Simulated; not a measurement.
Reactions of `N#[C][Ga]([Cl])[Cl]`.

Isolated molecules relaxed with PBE0-D4/def2-TZVP; ΔE leaves out vibrations. CCSD(T)/CBS is the MP2 limit (def2-TZVPP, def2-QZVPP) plus CCSD(T) − MP2 in def2-TZVPP, frozen cores. This one scheme is used for every species. DFT in def2-TZVPP. B3LYP here is the variant with VWN-RPA as its local correlation; programs differ in this. For Ga outer-core shells are correlated without core-valence functions, which leaves a few kJ/mol of doubt a bond. Scalar relativity is left out up to krypton. Each species was taken in one conformer, which may not be the lowest.

| reaction | HF/CBS(def2) (kJ/mol) | B3LYP-D4 (kJ/mol) | CCSD(T)/CBS(def2) (kJ/mol) |
| --- | --- | --- | --- |
| `N#[C][Ga]([Cl])[Cl]` + `C=C[Si](F)(Cl)Cl` → `C=[CH][Ga]([Cl])[Cl]` + `N#C[Si](F)(Cl)Cl` | 19 | 9 | 7 |
| `N#[C][Ga]([Cl])[Cl]` + CH₃SH → `C[S][Ga]([Cl])[Cl]` + `C#N` | -47 | -65 | -64 |
| `N#[C][Ga]([Cl])[Cl]` + dimethylamine → `C[N](C)[Ga]([Cl])[Cl]` + `C#N` | 0 | -20 | -25 |
| `N#[C][Ga]([Cl])[Cl]` + CH₃OH → `C[O][Ga]([Cl])[Cl]` + `C#N` | -19 | -25 | -24 |
| `N#[C][Ga]([Cl])[Cl]` + `C=N` → `C=NC#N` + `[Cl][GaH][Cl]` | 68 | 51 | 72 |
| `N#[C][Ga]([Cl])[Cl]` + `BF` → `N#CBF` + `[Cl][GaH][Cl]` | -15 | -22 | -16 |
| `N#[C][Ga]([Cl])[Cl]` + tert-butanol → `CC(C)(C)[O][Ga]([Cl])[Cl]` + `C#N` | -13 | -31 | -29 |

Largest T1 diagnostic: 0.016, for `C=NC#N`.

Wall times of runs on species here (3 to 17 atoms): PBE0-D4/def2-TZVPP single point (18 runs), 0.3 to 7 s each on 2 to 4 threads, plus one NVIDIA H100 GPU for one of the runs; PBE0-D4/def2-TZVP vibrational analysis (16 runs), 2.1 s to 3 min each on 2 to 4 threads. They ran on various AMD EPYC, Arm Neoverse and Intel Xeon processors (where recorded). Some hosts and some GPUs were shared with other jobs. The program was a development build.
